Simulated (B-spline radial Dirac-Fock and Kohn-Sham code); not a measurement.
## Electron momentum distribution of Cm²⁵⁺: Compton profiles

System: the Cm²⁵⁺ ion in the configuration [Xe] 4f14 5d3.

These are calculated numbers from a radial finite-basis atomic code; the model is the impulse approximation on configuration-average Dirac-Fock orbitals. pz is in atomic units of momentum; subshell profiles are per electron, for a selection of subshells; open shells are spread over both j values by their weights.

| pz | J total | J 2s1/2 | J 3p1/2 | J 3d3/2 | J 5d5/2 |
| --- | --- | --- | --- | --- | --- |
| 0 | 4.047 | 0.0250 | 0.0318 | 0.0230 | 0.113 |
| 0.38 | 4.031 | 0.0250 | 0.0318 | 0.0230 | 0.113 |
| 0.53 | 4.017 | 0.0250 | 0.0318 | 0.0230 | 0.113 |
| 0.75 | 3.986 | 0.0250 | 0.0318 | 0.0230 | 0.113 |
| 1 | 3.938 | 0.0249 | 0.0318 | 0.0230 | 0.113 |
| 1.5 | 3.795 | 0.0248 | 0.0318 | 0.0230 | 0.112 |
| 2 | 3.594 | 0.0247 | 0.0318 | 0.0230 | 0.108 |
| 2.9 | 3.142 | 0.0244 | 0.0317 | 0.0230 | 0.0896 |
| 4 | 2.618 | 0.0240 | 0.0314 | 0.0230 | 0.0517 |
| 5.6 | 2.113 | 0.0230 | 0.0306 | 0.0229 | 0.0142 |
| 7.8 | 1.584 | 0.0213 | 0.0280 | 0.0226 | 0.00759 |
| 11 | 0.9703 | 0.0183 | 0.0218 | 0.0211 | 0.00443 |
| 15 | 0.5707 | 0.0141 | 0.0129 | 0.0174 | 0.000949 |
| 21 | 0.2974 | 0.00839 | 0.00421 | 0.0105 | 0.000570 |
| 30 | 0.1338 | 0.00312 | 0.00122 | 0.00370 | 0.000308 |
| 42 | 0.05739 | 0.000875 | 0.00110 | 0.000808 | 6.92e-05 |
| 58 | 0.02385 | 0.000589 | 0.000640 | 0.000122 | 9.32e-06 |

J(0) = 4.047. The 5p3/2 subshell gives the largest part, 14 %.

Mean momentum ⟨p⟩ by subshell (a.u.): 1s1/2 121, 2s1/2 43.0, 2p1/2 55.6, 2p3/2 43.5, 3s1/2 21.2, 3p1/2 25.1, 3p3/2 21.5, 3d3/2 25.9, 3d5/2 24.8, 4s1/2 11.4, 4p1/2 12.9, 4p3/2 11.4, 4d3/2 12.8, 4d5/2 12.4, 4f5/2 13.7, 4f7/2 13.5, 5s1/2 6.25, 5p1/2 6.80, 5p3/2 6.22, 5d3/2 6.68, 5d5/2 6.52.
